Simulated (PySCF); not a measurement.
**$^{15}$N chemical shifts**

Level of theory: structure optimised with GFN2-xTB, NMR shieldings at PBE0/pcSseg-1/GIAO, in PySCF (non-relativistic Hamiltonian, a single conformation, no solvent, averaged over atoms made equivalent by symmetry, fast rotation or ring inversion).

Shieldings were converted by a linear fit to measured shifts: $^{15}$N: δ = -148.07 − 0.921σ (rms 6.3 ppm, 71 shifts vs CH3NO2, solution or neat liquid). A few per cent of atoms miss by over 2 rms, more outside the fitted compound classes.

Question: Give the $^{15}$N shifts of `C[C@H](N[SiH3])/C(C#N)=C/F`, `C=C(OCC)C(N)=O`, `NC(=O)[C@@H]1CCOC1`, `CC(=O)c1nn(C)nc1F`.

Answer: 
| compound | environment | δ (ppm) |
| --- | --- | --- |
| [CH3:1][C@H:2]([NH:3][SiH3:4])/[C:5]([C:6]#[N:7])=[CH:8]/[F:9] | N7: nitrile nitrogen | -87.0 |
| [CH3:1][C@H:2]([NH:3][SiH3:4])/[C:5]([C:6]#[N:7])=[CH:8]/[F:9] | N3: nitrogen bonded to C, Si, H | -366.4 |
| C=C(OCC)C(N)=O | amide-type nitrogen | -295.6 |
| NC(=O)[C@@H]1CCOC1 | amide-type nitrogen | -289.1 |
| [CH3:1][C:2](=[O:3])[c:4]1[n:5][n:6]([CH3:7])[n:8][c:9]1[F:10] | N5: pyridine-type nitrogen of an azole | -47.1 |
| [CH3:1][C:2](=[O:3])[c:4]1[n:5][n:6]([CH3:7])[n:8][c:9]1[F:10] | N8: pyridine-type nitrogen of an azole | -84.8 |
| [CH3:1][C:2](=[O:3])[c:4]1[n:5][n:6]([CH3:7])[n:8][c:9]1[F:10] | N6: pyrrole-type ring nitrogen | -165.8 |

Question: Order these by $^{15}$N shift, lowest first.
A. C[SiH2]c1cnoc1
B. CN1CCC(O)CC1
C. N[SiH2][SiH2]N
D. CO[C@@H]1C[C@H]1C(N)=O

Answer: C (-401.8 ppm, nitrogen bonded to Si, 2 H), B (-340.4 ppm, amine nitrogen), D (-288.2 ppm, amide-type nitrogen), A (-3.3 ppm, pyridine-type nitrogen of an azole).

Timing: 8 timed runs behind this (PBE0/pcSseg-1 NMR shielding; inputs of 12 to 21 atoms) took 18 s to 1.8 min of wall time each (median 29 s), on one thread of various AMD EPYC, Arm Neoverse and Intel Xeon processors (where recorded). Some hosts were shared with other jobs, which can slow a run.
